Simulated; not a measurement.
Results at the PBE0-D4/def2-TZVP geometry: HOMO–LUMO gap (PBE/def2-TZVPP) 4.30 eV; HOMO–LUMO gap (ωB97M-V/def2-TZVPP) 10.10 eV; LUMO energy (B3LYP/def2-TZVPP) -1.44 eV.

Each molecule was computed in one conformer, which needn't be the lowest.

(1) Which molecule gave them?
A. `N[SiH](F)[O][SbH2]`
B. `[SiH3][As]1C=C1`
C. `OC[AsH]O`
D. `B[AsH]CO`

Results:

(1) A. The others give `OC[AsH]O`: 4.24, 10.50, -0.89; `B[AsH]CO`: 3.37, 9.34, -1.92; `[SiH3][As]1C=C1`: 4.07, 9.79, -0.82.

B3LYP here is the variant with VWN-RPA as its local correlation; programs differ in this.

Wall-clock times of runs on species here: PBE0-D4/def2-TZVP vibrational analysis (4 runs), 54 s to 3.2 min each. They ran on 4 threads of Arm Neoverse V1 or Intel Xeon 6975P-C (where recorded). Some shared hosts; development build.
